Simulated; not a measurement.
Species: C4H4N2, SMILES `c1cncnc1` with one electron removed (charge 1, multiplicity 2).

Q: Give a relaxed geometry from PBE0-D4/def2-TZVP.

A: the end point of this relaxation (outside a Z-matrix the atoms follow the SMILES, hydrogens last).
Z-matrix (Å, degrees):
```
C
H 1 1.0823
C 1 1.3899 2 123.00
N 3 1.3106 1 120.17 2 180.00
C 4 1.3165 3 126.08 1 0.00
N 5 1.3165 4 113.50 3 0.01
C 6 1.3106 5 126.08 4 -0.01
H 5 1.0822 6 123.25 7 -179.99
H 3 1.0886 4 117.17 5 180.00
H 7 1.0886 6 117.17 5 -180.00
```
